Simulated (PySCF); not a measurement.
Predicted microwave data (PBE0/pcSseg-1 in PySCF (dipole) on a GFN2-xTB geometry, gas phase) for one isomer of C6H12OSi:

- Rotational constants: A = 3036, B = 1111, C = 878.1 MHz
- Dipole components: |μa| = 2.70 D, |μb| = 0.92 D, |μc| = 1.18 D
- Inertial defect: -45.99 u·Å²
- κ: -0.78

Task: Which structure is it? (One computed conformer of each.)
A. `[O:1]=[CH:2][C@@H:3]1[CH2:4][CH2:5][CH2:6][SiH2:7][CH2:8]1` with O1–C2–C3–C4 -129°, C2–C3–C4–C5 171°, C3–C4–C5–C6 70°, C4–C5–C6–Si7 -57°, C5–C6–Si7–C8 44°
B. `[CH2:1]=[C:2]([CH3:3])[Si@@H:4]1[CH2:5][C@@H:6]1[O:7][CH3:8]` with C1–C2–Si4–C5 -165°, C5–C6–O7–C8 -161°
C. `[CH2:1]=[CH:2][CH2:3][O:4][SiH2:5][C:6](=[CH2:7])[CH3:8]` with C1–C2–C3–O4 130°, C2–C3–O4–Si5 -68°, C3–O4–Si5–C6 177°, O4–Si5–C6–C7 -3°
D. `[CH3:1][CH2:2][C:3]1=[CH:4][SiH2:5][CH2:6][CH2:7][O:8]1` with C1–C2–C3–C4 -99°, C3–C4–Si5–C6 4°, C4–Si5–C6–C7 -36°, Si5–C6–C7–O8 64°, C6–C7–O8–C3 -57°
E. `[CH3:1][C:2](=[O:3])[C@@H:4]1[CH2:5][C@:6]1([CH3:7])[SiH3:8]` with C1–C2–C4–C5 -130°
F. `[SiH3:1][CH2:2][C@H:3]1[CH2:4][CH:5]=[CH:6][CH2:7][O:8]1` with Si1–C2–C3–C4 -155°, C2–C3–C4–C5 167°, C3–C4–C5–C6 -18°, C5–C6–C7–O8 -13°, C6–C7–O8–C3 46°

Result: A. It is O=C[C@@H]1CCC[SiH2]C1, an asymmetric top, point group C1. The candidates at the same level (rigid rotor, commonest isotopes):

```
                      SMILES  A (MHz)  B (MHz)  C (MHz)  μa (D)  μb (D)  μc (D)  Δ (u·Å²)  point group                        rotor
       O=C[C@@H]1CCC[SiH2]C1     3036     1111    878.1    2.70    0.92    1.18    -45.99           C1               asymmetric top
    C=C(C)[Si@@H]1C[C@@H]1OC     2306     1256     1046    0.39    0.31    0.83   -138.11           C1               asymmetric top
           C=CCO[SiH2]C(=C)C     4306    758.2    695.3    0.65    0.40    0.02    -57.07           C1  near-prolate asymmetric top
CC(=O)[C@@H]1C[C@]1(C)[SiH3]     2491     1418     1076    1.52    3.43    0.28    -89.87           C1               asymmetric top
        [SiH3]C[C@H]1CC=CCO1     3789     1106    895.1    1.87    0.61    0.60    -25.73           C1               asymmetric top
            CCC1=C[SiH2]CCO1     3229     1146    930.1    0.03    0.46    0.22    -54.14           C1               asymmetric top
```

`CC(=O)[C@@H]1C[C@]1(C)[SiH3]` has B 28 % too high; `C=CCO[SiH2]C(=C)C` has A 42 % too high; `[SiH3]C[C@H]1CC=CCO1` has A 25 % too high; `C=C(C)[Si@@H]1C[C@@H]1OC` has A 24 % too low; `CCC1=C[SiH2]CCO1` has A 6 % too high. No structure here is proved a minimum.

Cost: 6 timed runs behind this (PBE0/pcSseg-1 NMR shielding; inputs of 20 atoms) took 28 s to 2.2 min of wall time each (median 50 s), on one thread of various Arm Neoverse and Intel Xeon processors. The hosts were shared, so the times are rough.
